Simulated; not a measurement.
The first iterations of a band of BClH3N + H2O (9 atoms, charge 0, multiplicity 1).

Theory: RKS B3LYP-D4/6-31G*.

- movable images: 9
- climbing image: yes
- spring: 5.0 eV/Å²
- optimiser: quadratic models (default)
- start path: through a guess of the saddle point
- force threshold: 0.05 eV/Å
- iteration limit: 60
- end points: relaxed

First end point:

```xyz
9
Properties=species:S:1:pos:R:3
B 0.134 -0.367 -0.195
H 0.102 -0.833 0.897
N 1.316 -0.202 -0.900
H 2.216 -0.378 -0.476
H 1.363 0.194 -1.829
Cl -1.430 0.016 -1.008
O -0.248 2.140 1.266
H -0.840 2.191 0.499
H -0.758 1.615 1.902
```

Last end point:

```xyz
9
Properties=species:S:1:pos:R:3
B 0.065 0.545 -0.829
H -0.437 0.367 3.315
N 1.330 0.043 -1.141
H 1.497 -0.615 -1.887
H 2.151 0.317 -0.620
Cl -1.359 0.006 -1.804
O -0.106 1.432 0.197
H -1.029 1.700 0.302
H -0.258 0.581 2.625
```

| iteration | highest image above the first end (eV) | largest band force component (eV/Å) |
| --- | --- | --- |
| 1 | 3.723 | 9.615 |
| 2 | 2.287 | 4.347 |
| 3 | 1.734 | 3.208 |
| 4 | 1.584 | 1.354 |
| 5 | 1.414 | 2.483 |
| 6 | 1.144 | 1.147 |
| 7 | 1.565 | 1.331 |
| 8 | 1.581 | 0.702 |
| 9 | 1.508 | 1.333 |
| 10 | 1.413 | 0.636 |
| 11 | 1.306 | 1.446 |
| 12 | 1.228 | 0.707 |

Does the band converge within its limit, and where does its top end?

The forces met the threshold. It ended after 37 iterations with the highest image 1.532 eV above the first end. The profile has 2 maxima (images 3, 5) with wells between them (image 4): this band takes more than one step, which may be the mechanism or a detour left from its start path. Neighbouring images differ by up to 2.0 eV, so the band resolves the path poorly. A vibrational analysis at the climbing image gives one clearly imaginary mode, 1535i cm⁻¹: a first-order saddle point. The orbitals stay closed-shell, which can raise the energy where a bond breaks towards radicals; this wasn't checked here.

Time of the run: 12 min on 1 thread of Intel(R) Xeon(R) Platinum 8488C (Sapphire Rapids), on a shared host, peak memory 0.18 GiB.
